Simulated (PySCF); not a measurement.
I3Pb, charge -1, singlet, at a GFN2-xTB geometry (such geometries of metal compounds can be far from the true shape) (core potentials on I, Pb).

The PySCF input:
```python
from pyscf import gto, scf, dft

mol = gto.Mole()
mol.atom = '''
    Pb   -0.008011   -0.009412    0.810548
    I     0.428983   -2.525290   -0.443200
    I     1.982873    1.637600   -0.379501
    I    -2.399462    0.902252   -0.431354
'''
mol.basis = 'def2-svp'
mol.ecp = {'I': 'def2-svp', 'Pb': 'def2-svp'}
mol.charge = -1
mol.spin = 0
mol.verbose = 5
mol.build()

mf = dft.RKS(mol)
mf.xc = 'blyp'
mf.kernel()
mf.analyze()
```

Task: What does this run give for the number of basis functions, nuclear repulsion energy, total energy, HOMO-LUMO gap, HOMO energy?

Result: 
```yaml
number_of_basis_functions: 104
nuclear_repulsion_energy: 530.2071 Eh
total_energy: -1086.038045 Ha
HOMO-LUMO gap: 3.26 eV
HOMO energy: -1.37 eV
```

Task: Roughly what does it cost on one core?

Result: very roughly 14 core-seconds.
